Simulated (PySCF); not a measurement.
PySCF input (M06-L/def2-TZVPD):

```python
from pyscf import gto, scf, dft

mol = gto.M(
    atom='''
    Rb    0.00000000    0.00000000    0.00000000
    ''',
    basis='def2-tzvpd',
    ecp='def2-tzvp',
    charge=0,
    spin=1,
    symmetry='D2h',
    verbose=4,
)

mf = dft.UKS(mol, xc='m06l').density_fit(auxbasis='def2-universal-jkfit')
mf.grids.level = 4
mf.conv_tol = 1e-9
mf.max_cycle = 100
mf.max_memory = 1500
mf.kernel()
if not mf.converged:
    mf = mf.newton()
    mf.kernel(mf.make_rdm1())
mf.analyze()
```

Output:

```
PySCF version 2.14.0

[INPUT] verbose = 4
[INPUT] num. atoms = 1
[INPUT] num. electrons = 9
[INPUT] charge = 0
[INPUT] spin (= nelec alpha-beta = 2S) = 1
[INPUT] symmetry D2h subgroup None
[INPUT] Mole.unit = angstrom
[INPUT] Symbol           X                Y                Z      unit          X                Y                Z       unit  Magmom
[INPUT]  1 Rb     0.000000000000   0.000000000000   0.000000000000 AA    0.000000000000   0.000000000000   0.000000000000 Bohr   0.0

nuclear repulsion = 0
point group symmetry = SO3, use subgroup D2h
symmetry origin: [0. 0. 0.]
symmetry axis x: [1. 0. 0.]
symmetry axis y: [0. 1. 0.]
symmetry axis z: [0. 0. 1.]
num. orbitals of irrep Ag = 12
num. orbitals of irrep B1g = 3
num. orbitals of irrep B2g = 3
num. orbitals of irrep B3g = 3
num. orbitals of irrep B1u = 4
num. orbitals of irrep B2u = 4
num. orbitals of irrep B3u = 4
number of shells = 13
number of NR pGTOs = 43
number of NR cGTOs = 33
basis = def2-tzvpd
ecp = def2-tzvp

******** <class 'pyscf.df.df_jk.DFSymAdaptedUKS'> ********
method = DFSymAdaptedUKS
initial guess = minao
damping factor = 0
level_shift factor = 0
DIIS = <class 'pyscf.scf.diis.CDIIS'>
diis_start_cycle = 1
diis_space = 8
diis_damp = 0
SCF conv_tol = 1e-09
SCF conv_tol_grad = None
SCF max_cycles = 100
direct_scf = False
number electrons alpha = 5  beta = 4
XC library pyscf.dft.libxc version 7.1.2
    S. Lehtola, C. Steigemann, M. J. T. Oliveira, and M. A. L. Marques,  SoftwareX 7, 1–5 (2018)
XC functionals = m06l
    Y. Zhao and D. G. Truhlar,  J. Chem. Phys. 125, 194101 (2006)
    Y. Zhao and D. G. Truhlar,  J. Chem. Phys. 125, 194101 (2006)
    Y. Zhao and D. G. Truhlar,  Theor. Chem. Acc. 120, 215 (2008)
radial grids:
    Treutler-Ahlrichs [JCP 102, 346 (1995); DOI:10.1063/1.469408] (M4) radial grids

becke partition: Becke, JCP 88, 2547 (1988); DOI:10.1063/1.454033
pruning grids: <function nwchem_prune>
grids dens level: 4
symmetrized grids: D2h
atomic radii adjust function: <function treutler_atomic_radii_adjust>
small_rho_cutoff = 0
Freeze 0 electrons in irreps []
    9 free electrons in irreps Ag B1g B2g B3g B1u B2u B3u
Set gradient conv threshold to 3.16228e-05
tot grids = 32128
init E= -21.4199423382311
alpha HOMO (Ag) = -0.193799417150063  LUMO (B1u) = -0.112246889269161
beta  HOMO (B1u) = -0.866216252656987  LUMO (Ag) = -0.193799417150067

WARN: HOMO -0.193799417150063 >= LUMO -0.193799417150067

WARN: alpha-Ag HOMO -0.193799417150063 > system LUMO -0.193799417150067

WARN: beta-Ag LUMO -0.193799417150067 < system HOMO -0.193799417150063

cycle= 1 E= -24.042822535741  delta_E= -2.62  |g|= 0.202  |ddm|= 1.99
alpha HOMO (Ag) = -0.0704427374506837  LUMO (B1u) = -0.0165526473508142
beta  HOMO (B1u) = -0.527254966174066  LUMO (Ag) = 0.118945793493977
  HOMO = -0.0704427374507  LUMO = -0.0165526473508  gap/eV = 1.46642
cycle= 2 E= -24.0637591823632  delta_E= -0.0209  |g|= 0.101  |ddm|= 1.21
alpha HOMO (Ag) = -0.0846653304669607  LUMO (B1u) = -0.0238264542013354
beta  HOMO (B1u) = -0.602446883547422  LUMO (Ag) = 0.106442331231977
  HOMO = -0.084665330467  LUMO = -0.0238264542013  gap/eV = 1.65551
cycle= 3 E= -24.0703973591172  delta_E= -0.00664  |g|= 0.00307  |ddm|= 0.33
alpha HOMO (Ag) = -0.0847528072942669  LUMO (B1u) = -0.0237935765332461
beta  HOMO (B1u) = -0.601474558533981  LUMO (Ag) = 0.107434738985615
  HOMO = -0.0847528072943  LUMO = -0.0237935765332  gap/eV = 1.65879
cycle= 4 E= -24.0704049155899  delta_E= -7.56e-06  |g|= 0.000335  |ddm|= 0.0255
alpha HOMO (Ag) = -0.0844331686107171  LUMO (B1u) = -0.0235678474018312
beta  HOMO (B1u) = -0.600773572621012  LUMO (Ag) = 0.109691668521055
  HOMO = -0.0844331686107  LUMO = -0.0235678474018  gap/eV = 1.65623
cycle= 5 E= -24.0704050035159  delta_E= -8.79e-08  |g|= 2.15e-05  |ddm|= 0.00147
alpha HOMO (Ag) = -0.0844523969885664  LUMO (B1u) = -0.0235812130776157
beta  HOMO (B1u) = -0.600811576028656  LUMO (Ag) = 0.110091065065656
  HOMO = -0.0844523969886  LUMO = -0.0235812130776  gap/eV = 1.65639
cycle= 6 E= -24.0704050040042  delta_E= -4.88e-10  |g|= 1.97e-06  |ddm|= 0.000159
alpha HOMO (Ag) = -0.0844544584270157  LUMO (B1u) = -0.0235827818575693
beta  HOMO (B1u) = -0.600815583903896  LUMO (Ag) = 0.110193092216434
  HOMO = -0.084454458427  LUMO = -0.0235827818576  gap/eV = 1.65640
Extra cycle  E= -24.0704050040061  delta_E= -1.89e-12  |g|= 6.41e-07  |ddm|= 1.24e-05
converged SCF energy = -24.0704050040061  <S^2> = 0.75209661  2S+1 = 2.0020955
**** SCF Summaries ****
Total Energy =                         -24.070405004006126
Nuclear Repulsion Energy =               0.000000000000000
One-electron Energy =                  -39.587789354110456
Two-electron Energy =                   15.517384350104329
Two-electron Coulomb Energy =           19.201616741880589
DFT Exchange-Correlation Energy =       -3.684232391776258
HOMO-LUMO gap [eV] =                     1.656402688815794
Wave-function symmetry = Ag
alpha occupancy for each irrep:     Ag  B1g  B2g  B3g  B1u  B2u  B3u
                                     2    0    0    0    1    1    1
beta  occupancy for each irrep:     Ag  B1g  B2g  B3g  B1u  B2u  B3u
                                     1    0    0    0    1    1    1
**** MO energy ****
alpha MO #1 (Ag #1), energy= -1.21650615777386 occ= 1
alpha MO #2 (B1u #1), energy= -0.601681281028716 occ= 1
alpha MO #3 (B2u #1), energy= -0.60168128102872 occ= 1
alpha MO #4 (B3u #1), energy= -0.60168128102872 occ= 1
alpha MO #5 (Ag #2), energy= -0.0844544584270157 occ= 1
alpha MO #6 (B1u #2), energy= -0.0235827818575693 occ= 0
alpha MO #7 (B2u #2), energy= -0.0235827818575648 occ= 0
alpha MO #8 (B3u #2), energy= -0.0235827818575643 occ= 0
alpha MO #9 (Ag #3), energy= 0.00432021494399495 occ= 0
alpha MO #10 (Ag #4), energy= 0.00432021494399778 occ= 0
alpha MO #11 (B1g #1), energy= 0.00432021494399751 occ= 0
alpha MO #12 (B2g #1), energy= 0.00432021494399637 occ= 0
alpha MO #13 (B3g #1), energy= 0.00432021494399648 occ= 0
alpha MO #14 (Ag #5), energy= 0.0198997501292153 occ= 0
alpha MO #15 (Ag #6), energy= 0.0411572302533257 occ= 0
alpha MO #16 (Ag #7), energy= 0.0411572302533319 occ= 0
alpha MO #17 (B1g #2), energy= 0.0411572302533338 occ= 0
alpha MO #18 (B2g #2), energy= 0.0411572302533297 occ= 0
alpha MO #19 (B3g #2), energy= 0.0411572302533293 occ= 0
alpha MO #20 (B1u #3), energy= 0.0525446339501203 occ= 0
alpha MO #21 (B2u #3), energy= 0.0525446339501189 occ= 0
alpha MO #22 (B3u #3), energy= 0.0525446339501174 occ= 0
alpha MO #23 (Ag #8), energy= 0.329692916452533 occ= 0
alpha MO #24 (Ag #9), energy= 0.329692916452535 occ= 0
alpha MO #25 (B1g #3), energy= 0.329692916452535 occ= 0
alpha MO #26 (B2g #3), energy= 0.329692916452538 occ= 0
alpha MO #27 (B3g #3), energy= 0.329692916452538 occ= 0
alpha MO #28 (B1u #4), energy= 0.543524672171621 occ= 0
alpha MO #29 (B2u #4), energy= 0.543524672171586 occ= 0
alpha MO #30 (B3u #4), energy= 0.543524672171589 occ= 0
alpha MO #31 (Ag #10), energy= 0.680304889793302 occ= 0
alpha MO #32 (Ag #11), energy= 13.0634030895271 occ= 0
alpha MO #33 (Ag #12), energy= 38.6138843242451 occ= 0
beta  MO #1 (Ag #1), energy= -1.21468965593311 occ= 1
beta  MO #2 (B1u #1), energy= -0.600815583903896 occ= 1
beta  MO #3 (B2u #1), energy= -0.600815583903902 occ= 1
beta  MO #4 (B3u #1), energy= -0.600815583903901 occ= 1
beta  MO #5 (Ag #2), energy= 0.110193092216434 occ= 0
beta  MO #6 (Ag #3), energy= 0.162753108183072 occ= 0
beta  MO #7 (Ag #4), energy= 0.162753108183166 occ= 0
beta  MO #8 (B1g #1), energy= 0.162753108183166 occ= 0
beta  MO #9 (B2g #1), energy= 0.162753108183092 occ= 0
beta  MO #10 (B3g #1), energy= 0.16275310818309 occ= 0
beta  MO #11 (Ag #5), energy= 0.220115801852554 occ= 0
beta  MO #12 (Ag #6), energy= 0.220115801852565 occ= 0
beta  MO #13 (B1g #2), energy= 0.220115801852562 occ= 0
beta  MO #14 (B2g #2), energy= 0.220115801852559 occ= 0
beta  MO #15 (B3g #2), energy= 0.220115801852562 occ= 0
beta  MO #16 (B1u #2), energy= 0.220367838226932 occ= 0
beta  MO #17 (B2u #2), energy= 0.220367838226909 occ= 0
beta  MO #18 (B3u #2), energy= 0.220367838226902 occ= 0
beta  MO #19 (B1u #3), energy= 0.281862287969444 occ= 0
beta  MO #20 (B2u #3), energy= 0.281862287969419 occ= 0
beta  MO #21 (B3u #3), energy= 0.281862287969399 occ= 0
beta  MO #22 (Ag #7), energy= 0.29722343186991 occ= 0
beta  MO #23 (Ag #8), energy= 0.5954857511915 occ= 0
beta  MO #24 (Ag #9), energy= 0.595485751191551 occ= 0
beta  MO #25 (B1g #3), energy= 0.595485751191572 occ= 0
beta  MO #26 (B2g #3), energy= 0.595485751191496 occ= 0
beta  MO #27 (B3g #3), energy= 0.595485751191517 occ= 0
beta  MO #28 (B1u #4), energy= 0.751142714407667 occ= 0
beta  MO #29 (B2u #4), energy= 0.751142714407695 occ= 0
beta  MO #30 (B3u #4), energy= 0.751142714407664 occ= 0
beta  MO #31 (Ag #10), energy= 0.753920964139029 occ= 0
beta  MO #32 (Ag #11), energy= 13.0663028955897 occ= 0
beta  MO #33 (Ag #12), energy= 38.6108377403035 occ= 0
 ** Mulliken pop alpha/beta on meta-lowdin orthogonal AOs **
 ** Mulliken pop       alpha | beta **
pop of  0 Rb 4s        0.93908 | 0.93928
pop of  0 Rb 5s        0.98583 | 0.00001
pop of  0 Rb 6s        0.01258 | 0.00211
pop of  0 Rb 7s        0.01453 | 0.01203
pop of  0 Rb 8s        0.00896 | 0.00845
pop of  0 Rb 9s        0.03902 | 0.03812
pop of  0 Rb 4px       0.94062 | 0.95219
pop of  0 Rb 4py       0.67870 | 0.68391
pop of  0 Rb 4pz       0.67870 | 0.68391
pop of  0 Rb 5px       0.00038 | 0.00024
pop of  0 Rb 5py       0.15809 | 0.16661
pop of  0 Rb 5pz       0.15809 | 0.16661
pop of  0 Rb 6px       0.04622 | 0.03812
pop of  0 Rb 6py       0.01120 | 0.00735
pop of  0 Rb 6pz       0.01120 | 0.00735
pop of  0 Rb 7px       0.01278 | 0.00945
pop of  0 Rb 7py       0.15201 | 0.14213
pop of  0 Rb 7pz       0.15201 | 0.14213
pop of  0 Rb 4dxy      0.00000 | 0.00000
pop of  0 Rb 4dyz      0.00000 | 0.00000
pop of  0 Rb 4dz^2     0.00000 | 0.00000
pop of  0 Rb 4dxz      0.00000 | 0.00000
pop of  0 Rb 4dx2-y2    0.00000 | 0.00000
pop of  0 Rb 5dxy      0.00000 | 0.00000
pop of  0 Rb 5dyz      0.00000 | 0.00000
pop of  0 Rb 5dz^2     0.00000 | 0.00000
pop of  0 Rb 5dxz      0.00000 | 0.00000
pop of  0 Rb 5dx2-y2    0.00000 | 0.00000
pop of  0 Rb 6dxy      0.00000 | 0.00000
pop of  0 Rb 6dyz      0.00000 | 0.00000
pop of  0 Rb 6dz^2     0.00000 | 0.00000
pop of  0 Rb 6dxz      0.00000 | 0.00000
pop of  0 Rb 6dx2-y2    0.00000 | 0.00000
In total             5.00000 | 4.00000
 ** Mulliken atomic charges   ( Nelec_alpha | Nelec_beta ) **
charge of  0Rb =      0.00000  (     5.00000      4.00000 )
Dipole moment(X, Y, Z, Debye):  0.00000,  0.00000,  0.00000
```
